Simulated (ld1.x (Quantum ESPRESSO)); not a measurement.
**BLYP ultrasoft dataset for neodymium, fully relativistic all-electron reference.**

Input for ld1.x (Quantum ESPRESSO) 7.5:

```
&input
   title='Nd', zed=60., rel=2, dft='BLYP', iswitch=3,
   config='[Xe] 4f3 5d1 6s2 6p0', rel_dist='average',
   nld=5, rlderiv=3.20, eminld=-5.0, emaxld=5.0, deld=0.02
 /
 &inputp
   pseudotype=3, tm=.true., lloc=-1, rcloc=1.70,
   nlcc=.false.,
   which_augfun='PSQ', rmatch_augfun_nc=.true.,
   file_pseudopw='Nd.UPF', file_wfcaegen='ae.wfc', file_wfcncgen='nc.wfc', file_beta='beta', file_chi='chi', file_wfcusgen='us.wfc'
 /
6
5S  1  0   2.00   0.00  1.85  2.00  0.0
6S  2  0   2.00   0.00  1.85  2.00  0.0
5P  2  1   6.00   0.00  2.20  2.40  0.0
6P  3  1   0.00   0.00  2.20  2.40  0.0
5D  3  2   1.00   0.00  2.10  2.95  0.0
5D  3  2   0.00   1.20  2.10  2.95  0.0
 &test
   configts(1)='5s2 5p6 5d1 6s2 6p0'
 /
```

Command:

```bash
ld1.x < Nd.in > Nd.out
```

The program printed (shortened: banner, matrices, multipoles, cross overlaps and the repeated all-electron block are left out):

```
[... start of the log left out ...]

     Wfc 5S LC norm =  0.99976852 SC norm =  0.00023145 missing  0.00000003

     Wfc 6S LC norm =  0.99997261 SC norm =  0.00002566 missing  0.00000173

     Wfc 5P LC norm =  0.99981595 SC norm =  0.00018399 missing  0.00000006

     Wfc 5P LC norm =  0.99983330 SC norm =  0.00016645 missing  0.00000026

     Wfc 6P LC norm =  0.99998584 SC norm =  0.00001373 missing  0.00000043

     Wfc 6P LC norm =  0.99998750 SC norm =  0.00001044 missing  0.00000206

     Wfc 5D LC norm =  0.99993634 SC norm =  0.00006363 missing  0.00000003

     Wfc 5D LC norm =  0.99993969 SC norm =  0.00005698 missing  0.00000333
      Wfc-us  5S rcutus= 1.975  Estimated cut-off energy=    13.53 Ry
      Wfc-us  6S rcutus= 1.975  Estimated cut-off energy=    25.18 Ry
      Wfc-us  5P rcutus= 2.412  Estimated cut-off energy=    14.55 Ry
      Wfc-us  5P rcutus= 2.412  Estimated cut-off energy=    14.39 Ry
      Wfc-us  6P rcutus= 2.412  Estimated cut-off energy=    26.36 Ry
      Wfc-us  6P rcutus= 2.412  Estimated cut-off energy=    25.30 Ry
      Wfc-us  5D rcutus= 2.947  Estimated cut-off energy=    13.20 Ry
      Wfc-us  5D rcutus= 2.947  Estimated cut-off energy=    13.17 Ry
      Wfc-us  5D rcutus= 2.947  Estimated cut-off energy=    23.32 Ry
      Wfc-us  5D rcutus= 2.947  Estimated cut-off energy=    23.08 Ry

     Q pseudized with Bessel functions
     Expected ecutrho=     581.5419 due to l1=  1   l2=  1

 %%%%%%%%%%%%%%%%%%%%%%%%%%%%%%%%%%%%%%%%%%%%%%%%%%%%%%%%%%%%%%%%%%%%%%%%%%%%%%
     Error in routine chargeps (1):
     negative rho
 %%%%%%%%%%%%%%%%%%%%%%%%%%%%%%%%%%%%%%%%%%%%%%%%%%%%%%%%%%%%%%%%%%%%%%%%%%%%%%

     stopping ...
```

The run stopped because the spherical valence density built from the smooth waves and the augmentation charge turned negative at some radius.

The run took about 0.22 s on one core of a shared server CPU.
